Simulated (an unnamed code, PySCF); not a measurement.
Reaction R1 + R2 → 2 P1, each structure at its B3LYP-D3(BJ)/def2-SVP stationary point, reached from a drawn start (curvature not checked).
P1: C3H10OSi (SMILES C[Si](C)(C)O), charge 0, multiplicity 1.
R1, H2O (SMILES O) (charge 0, multiplicity 1):
```json
[
 {"atom": "O", "x (Å)": "0.0000", "y (Å)": "0.0000", "z (Å)": "0.4008"},
 {"atom": "H", "x (Å)": "0.0000", "y (Å)": "0.7570", "z (Å)": "-0.2004"},
 {"atom": "H", "x (Å)": "0.0000", "y (Å)": "-0.7570", "z (Å)": "-0.2004"}
]
```
R2: C6H18OSi2 (SMILES C[Si](C)(C)O[Si](C)(C)C), charge 0, multiplicity 1.

P less R. No zero-point or thermal terms. One arrangement of each flexible species, with no search for the lowest.

Programs: unnamed code; PySCF for the D3/D4 terms. Each number belongs to the level named beside it.

**Question.** One of these levels gives 296.1 meV for the reaction energy. Name it.
(A) PBE-D3(BJ)/def2-TZVPP
(B) B3LYP-D4/def2-TZVPP
(C) HF/cc-pV(Q+d)Z
(D) B3LYP/def2-TZVPP

**Answer.** B, B3LYP-D4/def2-TZVPP. The others give 168.3 (HF/cc-pV(Q+d)Z), 206.6 (PBE-D3(BJ)/def2-TZVPP), 106.3 (B3LYP/def2-TZVPP)
